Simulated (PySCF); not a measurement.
Isomers of C6H9N, one GFN2-xTB conformer each. Single-point energies are computed at PBE0/pcSseg-1 (PySCF, gas phase, no added dispersion term), electronic only.

```json
{"SMILES": "CCc1ccc[nH]1", "GFN2-xTB relative energy (kcal/mol)": "4.1"}
{"SMILES": "C=CC(C)(C)C#N", "GFN2-xTB relative energy (kcal/mol)": "44.4"}
{"SMILES": "Cc1ccc(C)[nH]1", "GFN2-xTB relative energy (kcal/mol)": "0.0"}
{"SMILES": "C=C(C)[C@H](C)C#N", "GFN2-xTB relative energy (kcal/mol)": "41.3"}
```

Conformers: `[CH3:1][CH2:2][c:3]1[cH:4][cH:5][cH:6][nH:7]1` with C1–C2–C3–C4 -94°; `[CH2:1]=[CH:2][C:3]([CH3:4])([CH3:5])[C:6]#[N:7]` with C1–C2–C3–C4 103°; `[CH2:1]=[C:2]([CH3:3])[C@H:4]([CH3:5])[C:6]#[N:7]` with C1–C2–C4–C5 -114°.

**Question.** What does PBE0/pcSseg-1 give for the same structures?

**Answer.** 
```json
{"SMILES": "Cc1ccc(C)[nH]1", "PBE0/pcSseg-1 E (Eh)": "-288.42782", "PBE0/pcSseg-1 (kcal/mol)": "0.0", "GFN2-xTB (kcal/mol)": "0.0", "point group": "C2v"}
{"SMILES": "CCc1ccc[nH]1", "PBE0/pcSseg-1 E (Eh)": "-288.42151", "PBE0/pcSseg-1 (kcal/mol)": "4.0", "GFN2-xTB (kcal/mol)": "4.1", "point group": "C1"}
{"SMILES": "C=C(C)[C@H](C)C#N", "PBE0/pcSseg-1 E (Eh)": "-288.38579", "PBE0/pcSseg-1 (kcal/mol)": "26.4", "GFN2-xTB (kcal/mol)": "41.3", "point group": "C1"}
{"SMILES": "C=CC(C)(C)C#N", "PBE0/pcSseg-1 E (Eh)": "-288.38189", "PBE0/pcSseg-1 (kcal/mol)": "28.8", "GFN2-xTB (kcal/mol)": "44.4", "point group": "C1"}
```

Both levels put the same isomer lowest; measured from each level's own lowest isomer, the values differ by up to 15.6 kcal/mol (C=CC(C)(C)C#N: 44.4 against 28.8). As drawn, the lowest has an aromatic ring and an N–H bond, which the highest lacks; the highest has a C≡N group, a C=C bond outside aromatic rings and a quaternary carbon, which the lowest lacks. Neighbours under 2.5 kcal/mol apart (C=C(C)[C@H](C)C#N and C=CC(C)(C)C#N) can change places with a better method, another conformer or zero-point energy.

**Question.** Which frontier levels, dipoles and rotational constants go with these structures?

**Answer.** 
| SMILES | HOMO (eV, PBE0/pcSseg-1) | LUMO (eV) | dipole (D) | A, B, C (MHz) |
| --- | --- | --- | --- | --- |
| Cc1ccc(C)[nH]1 | -5.53 | 1.24 | 2.08 | 6347, 2054, 1583 |
| CCc1ccc[nH]1 | -5.81 | 1.06 | 1.99 | 6559, 1909, 1660 |
| C=C(C)[C@H](C)C#N | -7.79 | -0.13 | 3.83 | 3587, 2037, 1792 |
| C=CC(C)(C)C#N | -8.03 | -0.06 | 3.91 | 2859, 2681, 1968 |

Run times: 4 timed runs behind this (PBE0/pcSseg-1 NMR shielding; inputs of 16 atoms) took 18 s to 1.9 min of wall time each, on one thread of Intel Xeon at 2.5 GHz (where recorded). Some hosts were shared, so the times are rough.
